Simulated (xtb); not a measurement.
xtb input (GFN2-xTB):

```bash
xtb mol.xyz --gfn 2 --sp --chrg 0 --uhf 5
```
mol.xyz:
```
1

Re     0.00000000     0.00000000     0.00000000
```

End of the output:

```
         :::::::::::::::::::::::::::::::::::::::::::::::::::::
         ::                     SUMMARY                     ::
         :::::::::::::::::::::::::::::::::::::::::::::::::::::
         :: total energy              -3.001641015966 Eh    ::
         :: gradient norm              0.000000000000 Eh/a0 ::
         :: HOMO-LUMO gap              6.248786186619 eV    ::
         ::.................................................::
         :: SCC energy                -3.001641015966 Eh    ::
         :: -> isotropic ES           -0.013333333333 Eh    ::
         :: -> anisotropic ES          0.000000000000 Eh    ::
         :: -> anisotropic XC          0.000000000000 Eh    ::
Note: The following floating-point exceptions are signalling: IEEE_UNDERFLOW_FLAG IEEE_DENORMAL
normal termination of xtb
         :: -> dispersion              0.000000000000 Eh    ::
         :: repulsion energy           0.000000000000 Eh    ::
         :: add. restraining           0.000000000000 Eh    ::
         :: total charge               0.000000000000 e     ::
         :::::::::::::::::::::::::::::::::::::::::::::::::::::

           -------------------------------------------------
          |                Property Printout                |
           -------------------------------------------------

    * Orbital Energies and Occupations

         #    Occupation            Energy/Eh            Energy/eV
      -------------------------------------------------------------
         1        2.0000           -0.4787811             -13.0283
         2        1.0000           -0.3438089              -9.3555
         3        1.0000           -0.3438089              -9.3555
         4        1.0000           -0.3438089              -9.3555
         5        1.0000           -0.3438089              -9.3555
         6        1.0000           -0.3438089              -9.3555 (HOMO)
         7                         -0.1141702              -3.1067 (LUMO)
         8                         -0.1141702              -3.1067
         9                         -0.1141702              -3.1067
      -------------------------------------------------------------
                  HL-Gap            0.2296387 Eh            6.2488 eV
             Fermi-level           -0.3201423 Eh           -8.7115 eV

     #   Z          covCN         q      C6AA      α(0)
     1  75 Re       0.000     0.000   852.265    70.907

 Mol. C6AA /au·bohr⁶  :        852.265410
 Mol. C8AA /au·bohr⁸  :     126678.377565
 Mol. α(0) /au        :         70.906715

Wiberg/Mayer (AO) data.
largest (>0.10) Wiberg bond orders for each atom

 ---------------------------------------------------------------------------
     #   Z sym  total        # sym  WBO       # sym  WBO       # sym  WBO
 ---------------------------------------------------------------------------
     1  75 Re   0.000
 ---------------------------------------------------------------------------

molecular dipole:
                 x           y           z       tot (Debye)
 q only:        0.000       0.000       0.000
   full:        0.000       0.000       0.000       0.000
molecular quadrupole (traceless):
                xx          xy          yy          xz          yz          zz
 q only:        0.000       0.000       0.000       0.000       0.000       0.000
  q+dip:        0.000       0.000       0.000       0.000       0.000       0.000
   full:       -0.000      -0.000      -0.000      -0.000      -0.000      -0.000

           -------------------------------------------------
          | TOTAL ENERGY               -3.001641015966 Eh   |
          | GRADIENT NORM               0.000000000000 Eh/α |
          | HOMO-LUMO GAP               6.248786186619 eV   |
           -------------------------------------------------

------------------------------------------------------------------------
------------------------------------------------------------------------
 total:
 SCF:
```
